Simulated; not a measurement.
Results of a calculation; reference values are marked as such.
The tin ion Sn2+, 48 electrons, occupied as [Kr] 4d10 5s2 (the NIST ground configuration).

Code: a radial shooting solver on a logarithmic mesh with Libxc functionals. Model: scalar-relativistic Kohn-Sham, LB94 model potential, spin-unpolarised, spherical densities, finite nucleus; Fermi nuclear charge, rms radius 4.6519 fm.

Energy parts (eV):
part                   energy
kinetic            176039.447
electron-nucleus  -406309.622
Hartree             66683.588
(The LB94 potential has no energy functional, so no total or exchange-correlation energy is given.)

Orbitals (lengths in bohr, moments of r in powers of bohr; r(90%) holds 90 % of the orbital's charge):
| orbital | occ. | eigenvalue (eV) | <r> | <r^4> | r(90%) |
|---|---|---|---|---|---|
| 1s | 2 | -29177.46 | 0.02901 | 3.380e-06 | 0.0521 |
| 2s | 2 | -4439.034 | 0.1252 | 0.0005860 | 0.193 |
| 2p | 6 | -3992.609 | 0.1093 | 0.0004205 | 0.178 |
| 3s | 2 | -882.6205 | 0.3391 | 0.02620 | 0.498 |
| 3p | 6 | -736.1419 | 0.3371 | 0.02760 | 0.506 |
| 3d | 10 | -509.8213 | 0.3135 | 0.02491 | 0.493 |
| 4s | 2 | -158.6175 | 0.8181 | 0.8592 | 1.19 |
| 4p | 6 | -114.5371 | 0.8862 | 1.254 | 1.31 |
| 4d | 10 | -50.9105 | 1.088 | 3.518 | 1.69 |
| 5s | 2 | -32.9345 | 2.144 | 39.79 | 3.11 |
| 5p | 0 | -23.9730 | 2.553 | 81.57 | 3.73 |
| 5d | 0 | -13.4955 | 3.742 | 376.2 | 5.47 |
| 6s | 0 | -13.4903 | 4.631 | 795.9 | 6.53 |
| 4f | 0 | -8.4986 | 4.760 | 1115 | 7.24 |

The highest occupied level is 5s at -32.935 eV. Summed over all electrons, <r^2> = 33.60 bohr^2, which gives a Langevin (diamagnetic) susceptibility term of -26.6 x 10^-6 cm^3/mol.

Timing: the calculation behind this needed 1.9 s (wall time) on one thread (processor not recorded).
